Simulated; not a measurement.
Values are calculated unless marked as measured or tabulated.
Removal energies from the curium ion Cm3+, [Rn] 5f7, by Delta-SCF beside the eigenvalue of the level emptied. Code: a radial shooting solver on a logarithmic mesh with Libxc functionals. Model: scalar-relativistic Kohn-Sham, PBE, spin-polarised, spherical densities, finite nucleus; Fermi nuclear charge, rms radius of each element as measured or else 0.836 A^(1/3) + 0.57 fm. Open shells are filled with parallel spins first.

removed from         final configuration  Delta-SCF (eV)  -eigenvalue (eV)
5f                              [Rn] 5f6          39.918            32.270
6p                          [Hg] 5f7 6p5          53.778            47.870
6s            [Xe] 4f14 5d10 5f7 6s1 6p6          84.234            77.470
5d             [Xe] 4f14 5d9 5f7 6s2 6p6          151.15            142.36

Run times: 5 timed runs behind this needed 0.34 to 0.35 s of wall time each (median 0.35 s), on one thread (processor not recorded).
